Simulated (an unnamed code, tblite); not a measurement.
Cost and result up the ladder for AlMe2(AsH2) (C₂H₈AlAs) (12 atoms). Total charge 0; singlet. Geometry: PBE-D4/def2-SVP.

Cartesian coordinates in Å:
```
Al 0.0358 -0.0543 0.1565
C 1.3278 -0.6158 -1.2223
H 2.2711 -0.9660 -0.7472
H 1.5932 0.2037 -1.9221
H 0.9488 -1.4709 -1.8217
C -0.4612 1.8386 0.3820
H -0.9224 2.2348 -0.5493
H 0.4453 2.4573 0.5649
H -1.1708 2.0219 1.2135
As -0.8127 -1.7302 1.7475
H -2.2391 -1.1676 1.5882
H -1.0159 -2.7514 0.6101
```

The unnamed code on 4 threads of Arm Neoverse V2 on a shared host; xTB runs through tblite. Times are rough, summed over both states, and most runs start from the orbitals of an earlier one. PBE0-D4/def2-TZVP serves as the yardstick here, not as an exact answer. The other state is a doublet.

The xTB rows come from tblite.

Raw xTB energies of ions are shifted by several eV.

```json
{"level": "GFN2-xTB", "functions": "34", "wall time": "—", "vertical IE (eV)": "11.95", "difference from PBE0-D4/def2-TZVP (eV)": "3.25"}
{"level": "GFN1-xTB", "functions": "42", "wall time": "—", "vertical IE (eV)": "13.08", "difference from PBE0-D4/def2-TZVP (eV)": "4.39"}
{"level": "PBE-D4/def2-TZVP", "functions": "195", "wall time": "5.1 s", "vertical IE (eV)": "8.53", "difference from PBE0-D4/def2-TZVP (eV)": "-0.16"}
{"level": "PBE0-D4/def2-TZVP (with forces)", "functions": "195", "wall time": "9.7 s", "vertical IE (eV)": "8.70", "difference from PBE0-D4/def2-TZVP (eV)": "0.00"}
{"level": "r2SCAN-D4/def2-TZVP", "functions": "195", "wall time": "13 s", "vertical IE (eV)": "8.61", "difference from PBE0-D4/def2-TZVP (eV)": "-0.08"}
```
